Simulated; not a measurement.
Z-matrix (Å, degrees):
```
C
B 1 1.554
H 1 1.097 2 109.2
H 1 1.091 2 116.6 3 -123.4
H 1 1.097 2 109.0 3 113.5
C 2 1.549 1 123.6 3 124.0
H 2 1.198 1 119.3 3 -56.1
F 6 1.354 2 116.3 1 179.6
C 6 1.332 2 126.2 1 -0.5
H 9 1.081 6 119.5 2 0.1
H 9 1.084 6 121.9 2 -179.9
```

The species carries charge 0 and has multiplicity 1.

Problem. List the ωB97M-V/def2-TZVPP orbital energies in eV. (An estimate is asked.)

Solution. Computed: Occupied: -677.51, -283.27, -281.87, -280.90, -187.92, -36.57, -24.49, -22.49, -19.62, -17.47, -16.23, -15.46, -15.21, -13.79, -13.79, -13.69, -11.90, -11.55, -10.17. Lowest empty: 0.05, 2.28, 3.29, 3.32, 3.34, 4.00, 4.32, 4.45.

Wall time of a run on this molecule: wB97M-V/def2-TZVPP single point, 3.9 s. It ran on 4 threads of Intel Xeon 6975P-C. Shared host; development build.
